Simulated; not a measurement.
input.yaml

```yaml
crystal:
  periodic: [false, false, false]
  atoms:
    - { symbol: Ti, position_ang: [-0.901875, -0.748941, -0.82075] }
    - { symbol: C, position_ang: [1.645737, 1.292788, 0.824396] }
    - { symbol: "N", position_ang: [-1.04488, -0.803744, 0.837325] }
    - { symbol: H, position_ang: [0.797536, 0.614574, 0.917516] }
    - { symbol: O, position_ang: [-2.060163, 0.33416, -1.694464] }
    - { symbol: O, position_ang: [-0.293333, -2.247981, -1.636635] }
    - { symbol: H, position_ang: [1.470437, 2.024418, 0.022702] }
    - { symbol: H, position_ang: [2.56121, 0.725577, 0.608264] }
    - { symbol: H, position_ang: [1.769054, 1.831382, 1.773459] }
    - { symbol: H, position_ang: [-1.197625, -0.854357, 1.842058] }
    - { symbol: H, position_ang: [-2.745985, 0.928243, -1.379799] }
    - { symbol: H, position_ang: [-0.000313, -3.09602, -1.294072] }
basis:
  gaussian: { orbitals: def2-SVP }
hamiltonian:
  xc: pbe0
  dispersion: d4
relax:
  f_tol: 0.03
  max_steps: 50
```

Command:

```bash
$ dft run input.yaml --threads 4 --pin off --max-ram 5120MiB --backend cpu --events-out ev --progress --plain --runs-dir out
```

Hardware: 4 threads of Arm Neoverse V1, with other jobs on the host.

**Question.** Roughly how long does this run take, and how much memory?

**Answer.** 47 s, with a peak of 0.31 GiB, for 15 ionic steps.
